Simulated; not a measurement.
Two isomers of C2H8OSi2: A = `CC1(O)[SiH2][SiH2]1`, B = `C=CO[SiH2][SiH3]`.

Computed with an electronic-structure code on PBE0-D4/def2-TZVP structures; ΔE is electronic, products minus reactants. CCSD(T)/CBS is the MP2 limit (def2-TZVPP, def2-QZVPP) plus CCSD(T) − MP2 in def2-TZVPP, frozen cores. DFT in def2-TZVPP. One conformer a species, not always the lowest.

(1) Which isomer does CCSD(T)/CBS put lower? Give the gap. (Estimate.)

(2) Give E(B) − E(A) in kcal/mol with B2PLYP, BLYP-D4, PBE-D4, MP2/def2-TZVPP, HF/def2-TZVPP, PBE0-D4, CCSD(T)/def2-SVP. (Estimate.)

(3) Does the order hold for the free energy at 298.15 K (harmonic terms from PBE0-D4)? (An estimate is asked.)

Largest T1 diagnostic: 0.013.

Answers

(1) Computed: B, by 36.9 kcal/mol.

(2) The calculation gave: B2PLYP -40.2, BLYP-D4 -39.6, PBE-D4 -31.4, MP2/def2-TZVPP -35.9, HF/def2-TZVPP -51.5, PBE0-D4 -32.5, CCSD(T)/def2-SVP -35.8. None reverses the order clearly.

(3) The calculation gave: Yes: G(B) − G(A) = -40.6 kcal/mol, for one conformer each. Modes under 60 cm⁻¹, often nearly free rotors, make the harmonic entropy too high.

At CCSD(T), def2-SVP lies +1.1 kcal/mol from the extrapolated value and def2-TZVPP −0.9 kcal/mol. From PBE to PBE0 (25 % exact exchange), in def2-TZVPP and without D4, E(B) − E(A) moves by −0.9 kcal/mol.

Wall-clock times of runs on species here (13 atoms): BLYP-D4/def2-TZVPP single point (2 runs), 2.5 to 2.7 s each; PBE0-D4/def2-TZVPP single point (2 runs), 3.7 to 3.9 s each; PBE0-D4/def2-TZVP relaxation (2 runs), 46 to 73 s each; CCSD(T)/def2-TZVPP single point (2 runs), 3.8 to 4 min each. They ran on 4 threads of Arm Neoverse V1 or Arm Neoverse V2. The hosts were shared with other jobs. The program was a development build.
